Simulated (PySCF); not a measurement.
Species: C₂H₁₂NSi₃ (doublet state).
Numbering: `[CH3:1][NH:2][SiH2:3][SiH2:4][CH2:5][SiH2:6]` (hydrogens: H7, H8, H9 on C1; H10 on N2; H11, H12 on Si3; H13, H14 on Si4; H15, H16 on C5; H17, H18 on Si6)

Cartesian coordinates in Å at the GFN2-xTB level; atoms count from 1:
```
atom  x, y, z in Å
C1    -2.0332    1.0859   -0.8338
N2    -1.5105    0.9846    0.5053
Si3   -1.0852   -0.5120    1.2503
Si4    0.4326   -1.5976   -0.1013
C5     1.7020   -0.3822   -0.8431
Si6    2.4757    0.7440    0.4708
H7    -3.1217    0.9558   -0.8749
H8    -1.7910    2.0615   -1.2631
H9    -1.5799    0.3126   -1.4518
H10   -1.8850    1.7106    1.0972
H11   -0.5911   -0.0649    2.5576
H12   -2.2538   -1.3780    1.5376
H13    1.1891   -2.6052    0.6619
H14   -0.1681   -2.3582   -1.2168
H15    1.2161    0.2343   -1.5997
H16    2.4909   -0.9329   -1.3601
H17    3.3781    1.7504   -0.0929
H18    3.1262   -0.0026    1.5453
```

The hyperfine couplings belong to this conformer and change with its torsions.

Computed, not measured: UKS B3LYP, pcH-1 on C H N Si, non-relativistic, mean-field spin-orbit, GIAO in PySCF 2.14.0. Isolated species at its GFN2-xTB geometry (one conformer only). A GFN2-xTB geometry isn't a minimum of the functional, and hyperfine couplings can be far from their values at a DFT geometry, by a factor of two or more for some ions and for spin on atoms past the first row. The SCF solution wasn't tested for stability.

Mulliken spin populations: C1 -0.001, N2 +0.009, Si3 +0.005, Si4 -0.005, C5 -0.008, Si6 +0.979, H7 +0.001, H8 0.000, H9 0.000, H10 0.000, H11 0.000, H12 0.000, H13 0.000, H14 0.000, H15 -0.001, H16 +0.021, H17 +0.001, H18 0.000.

(1) Give the computed dipolar 1H tensors of H7, H8, H9, H10, H11, H12, H13, H14, H15, H16.

(2) Estimate them with point dipoles: put each population ρk at its nucleus, leave out the nucleus itself and the atom bound to it, and sum T = Σ [ρk/(2S)]·C·(3 n nᵀ − 1)/r³ with C = μ0 gₑ μB g_N μN/(4π h) = 79.06 MHz Å³.

(3) If all the spin sat on Si6, T∥ = 2C/r³. What distance does the computed T3 of H16 then imply?

Answers

(1) 
| atom | position | distance from Si6 (Å) | T1 (MHz) | T2 | T3 |
| --- | --- | --- | --- | --- | --- |
| H7 | 6 bonds from Si6 | 5.76 | -0.55 | -0.48 | 1.02 |
| H8 | 6 bonds from Si6 | 4.79 | -0.91 | -0.79 | 1.70 |
| H9 | 6 bonds from Si6 | 4.51 | -0.99 | -0.78 | 1.77 |
| H10 | 5 bonds from Si6 | 4.51 | -1.81 | -0.81 | 2.62 |
| H11 | 4 bonds from Si6 | 3.80 | -2.05 | -1.63 | 3.68 |
| H12 | 4 bonds from Si6 | 5.29 | -0.65 | -0.57 | 1.21 |
| H13 | 3 bonds from Si6 | 3.59 | -1.34 | -1.14 | 2.49 |
| H14 | 3 bonds from Si6 | 4.41 | -0.94 | -0.69 | 1.63 |
| H15 | 2 bonds from Si6 | 2.48 | -3.93 | -2.45 | 6.37 |
| H16 | 2 bonds from Si6 | 2.48 | -4.17 | 0.41 | 3.76 |

(2) 
```tsv
atom	T1 (MHz)	T2	T3	T3, computed	difference in T3 (%)
H7	-0.49	-0.44	0.93	1.02	-9
H8	-0.79	-0.61	1.40	1.70	-18
H9	-0.93	-0.71	1.64	1.77	-7
H10	-0.87	-0.81	1.68	2.62	-36
H11	-1.47	-1.32	2.79	3.68	-24
H12	-0.56	-0.49	1.05	1.21	-13
H13	-1.71	-1.62	3.33	2.49	+34
H14	-0.95	-0.86	1.81	1.63	+11
H15	-5.43	-4.57	10.00	6.37	+57
H16	-5.09	-5.06	10.15	3.76	+170
```

In T3 the estimate is closest for H9 (-7 %, 4.51 Å from Si6) and worst for H16 (+170 %, 2.48 Å).

(3) r = (2 × 79.06/3.76)^(1/3) = 3.48 Å, against 2.48 Å in the structure.

Cost: the PySCF run behind this (18 atoms in its input) took 98 s of wall time on one thread of Arm Neoverse V2, with a peak memory of 0.97 GiB. The host was shared with other jobs, which can slow a run.
